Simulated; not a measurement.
The numbers below are computed, except where a source is named.
Neutral roentgenium, configuration [Rn] 5f14 6d9.5 7s1 6f0.5 (fractional occupations, a model configuration).

Code: a radial shooting solver on a logarithmic mesh with Libxc functionals. Model: Dirac Kohn-Sham, LDA (Slater exchange, VWN5 correlation), spin-unpolarised, spherical densities, finite nucleus; open shells fill j = l - 1/2 first; Fermi nuclear charge, rms radius 6.05 fm (estimated from 0.836 A^(1/3) + 0.57 fm).

Energy parts (hartree):
total: -46175.0929
kinetic: 65191.7734
electron-nucleus: -127228.2103
Hartree: 16529.1965
exchange-correlation: -667.8525

Orbitals (lengths in bohr, moments of r in powers of bohr):
orbital  occ.  eigenvalue (hartree)       <r^4>    <1/r>
1s1/2       2             -6856.850   6.641e-08    181.4
2s1/2       2             -1386.702   8.010e-06    48.46
2p1/2       2             -1351.790   4.179e-06    49.12
2p3/2       4             -973.7295  0.00001223    28.44
3s1/2       2             -370.3312   0.0002884    17.01
3p1/2       2             -352.9717   0.0002323    17.08
3p3/2       4             -261.8048   0.0005031    11.57
3d3/2       4             -234.1685   0.0003031    11.48
3d5/2       6             -218.3896   0.0003689    10.64
4s1/2       2             -105.0012    0.005435    7.243
4p1/2       2             -96.48087    0.005229    7.177
4p3/2       4             -70.61174     0.01018    5.298
4d3/2       4             -57.22769    0.009671    5.133
4d5/2       6             -53.00573     0.01136    4.834
4f5/2       6             -35.41392    0.009375    4.621
4f7/2       8             -34.17668     0.01010    4.510
5s1/2       2             -26.88595     0.07936    3.347
5p1/2       2             -23.08512     0.08675    3.247
5p3/2       4             -15.70851      0.1689    2.516
5d3/2       4             -10.14598      0.2267    2.311
5d5/2       6              -9.09659      0.2696    2.187
6s1/2       2              -4.76622       1.447    1.471
6p1/2       2              -3.42114       1.968    1.358
5f5/2       6              -2.57871      0.6322    1.802
5f7/2       8              -2.36416      0.7025    1.754
6p3/2       4              -1.94267       4.745    1.040
6d3/2       4              -0.46357       21.43   0.7554
7s1/2       1              -0.45238       75.48   0.5143
6d5/2     5.5              -0.35862       31.76   0.6907
6f5/2     0.5              -0.01057      770700  0.03952
6f7/2       0              -0.01057      770700  0.03952

The highest occupied level is 6f5/2 at -0.288 eV. The electron density at the nucleus is 3.183e+07 e/bohr^3.

The calculation behind this took 0.34 s (wall time) on one thread (processor not recorded).
